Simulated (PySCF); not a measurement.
Two species compared at the same levels of theory.

First species: C₄H₁₁NOSi₂.
Structure used (GFN2-xTB), in Å, numbered top down from 1:
```
atom  x, y, z in Å
C1     2.593    0.308   -0.853
C2     2.204   -0.297    0.469
O3     3.028   -0.684    1.267
Si4    0.330   -0.426    0.876
C5    -0.725   -1.284   -0.453
C6    -2.112   -0.635   -0.429
Si7   -1.925    1.230   -0.116
N8    -0.397    1.139    0.706
H9     3.664    0.492   -0.906
H10    2.308   -0.387   -1.641
H11    2.038    1.231   -1.007
H12    0.185   -0.998    2.219
H13   -0.281   -1.136   -1.440
H14   -0.807   -2.361   -0.308
H15   -2.656   -0.861   -1.347
H16   -2.691   -1.072    0.386
H17   -2.966    1.779    0.756
H18   -1.783    2.026   -1.341
H19   -0.018    1.946    1.169
```

Second species: C7H13NSi.
Structure used (GFN2-xTB), in Å, numbered top down from 1:
```
atom  x, y, z in Å
C1     3.063    0.245   -0.123
C2     1.654   -0.046   -0.514
C3     0.597    0.060    0.299
C4     0.804    0.478    1.636
N5     0.964    0.819    2.720
C6    -0.846   -0.198   -0.061
C7    -0.984   -0.872   -1.425
C8    -1.468   -1.110    1.001
Si9   -1.749    1.507   -0.083
H10    3.129    0.587    0.907
H11    3.482    1.009   -0.778
H12    3.674   -0.651   -0.237
H13    1.519   -0.365   -1.537
H14   -0.425   -1.808   -1.455
H15   -0.633   -0.228   -2.229
H16   -2.031   -1.099   -1.614
H17   -0.960   -2.076    1.019
H18   -1.393   -0.671    1.994
H19   -2.520   -1.285    0.784
H20   -1.642    2.124    1.235
H21   -3.148    1.265   -0.438
H22   -1.098    2.334   -1.101
```

Levels: PBE0/pcSseg-1 for HOMO energy, LUMO energy and HOMO–LUMO gap. Geometries: GFN2-xTB. Each structure is a single optimised conformer of the isolated species, non-relativistic unless stated; the electronic structure was computed with PySCF and density fitting.

Dipoles, sizes and rotational constants follow the conformer. The torsions of the flexible species, by atom-mapped SMILES:
- `[CH3:1]/[CH:2]=[C:3](\[C:4]#[N:5])[C:6]([CH3:7])([CH3:8])[SiH3:9]`: C2–C3–C6–C7 11°

The conformers of `CC(=O)[Si@@H]1CC[SiH2]N1` aren't listed.

Values for the first species:

```
HOMO energy   : -6.54 eV
LUMO energy   : -1.08 eV
HOMO–LUMO gap : 5.46 eV
```

Task: Estimate the same properties for the second species, and the change in each.

Result: 
```
     property     first    second  second less first
  HOMO energy  -6.54 eV  -7.35 eV           -0.81 eV
  LUMO energy  -1.08 eV  -1.11 eV           -0.03 eV
HOMO–LUMO gap   5.46 eV   6.24 eV           +0.78 eV
```

Of two timed runs behind this (PBE0/pcSseg-1 NMR shielding; inputs of 19 to 22 atoms), the shorter took 38 s of wall time and the longer 2.3 min, on one thread of Intel Xeon at 2.5 GHz or Intel Xeon at 2.6 GHz. The hosts were shared, so the times are rough.
